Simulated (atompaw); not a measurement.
**As: PAW (atompaw) pseudisation with PBE, scalar-relativistic reference atom.**

arsenic, PAW, made with atompaw 4.2.0.5 (PBE, scalar-relativistic). Core [Ar], reference 3d10 4s1 4p4. Waves: 4s (bound): rc 1.75 bohr; 4s channel at -0.15 Ry: rc 1.75 bohr; 4p (bound): rc 1.40 bohr; 4p channel at 4.45 Ry: rc 1.75 bohr; 3d (bound): rc 0.65 bohr; 3d channel at -0.35 Ry: rc 0.65 bohr. Local part: ultrasoft scheme with l = 3 at 0.5 Ry, radius 1.65 bohr. Core correction: smooth core density matched at 1.70 bohr. Augmentation charge: sinc compensation charge, radius 1.45 bohr; PAW radius 1.75 bohr; waves and projectors: custom polynom2 7 10 vanderbiltortho.

All-electron outer shells of the reference configuration (PBE, scalar-relativistic, ld1.x):

| shell | level (eV) | outermost node (bohr) | outermost maximum (bohr) |
| --- | --- | --- | --- |
| 3s | -192.01 | 0.25 | 0.52 |
| 3p | -135.37 | 0.22 | 0.52 |
| 3d | -42.30 | – | 0.47 |
| 4s | -15.37 | 0.73 | 1.61 |
| 4p | -5.84 | 0.78 | 1.95 |

Question: Does this generation succeed?

Answer: No. atompaw 4.2.0.5 stopped with "atompaw: The overlap operator has at least one negative eigenvalue!": the overlap operator built from these waves and projectors is not positive definite.

Time and hardware: the atompaw run behind this lasted 5.1 s of wall time on one thread (processor not recorded).
